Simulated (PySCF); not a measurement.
CaF₂. Atoms are numbered in the order given.

```xyz
3

Ca     0.0000     0.0000     0.2879
F      0.0000    -1.9004    -0.3199
F      0.0000     1.9004    -0.3199
```
Charge 0, spin multiplicity 1.

Geometry: PBE0-D3(BJ)/def2-TZVP. The isomer is the one that the SMILES or the coordinates give; other isomers of the formula were not compared.

Computed with PySCF with PBE/def2-TZVPD.

ESP charges are fitted to the potential on shells at 1.4 to 2.0 van der Waals radii. Atomic charges (e):

| atom | IAO | ESP fit | meta-Löwdin |
|---|---|---|---|
| Ca1 | 1.91 | ___ | 1.70 |
| F2 | -0.96 | ___ | -0.85 |
| F3 | -0.96 | ___ | -0.85 |

### Question
Fill in the missing entries. (An estimate is asked for; the answer gives what the named calculation found.)

### Answer

- Ca1, ESP fit: 1.35
- F2, ESP fit: -0.67
- F3, ESP fit: -0.67
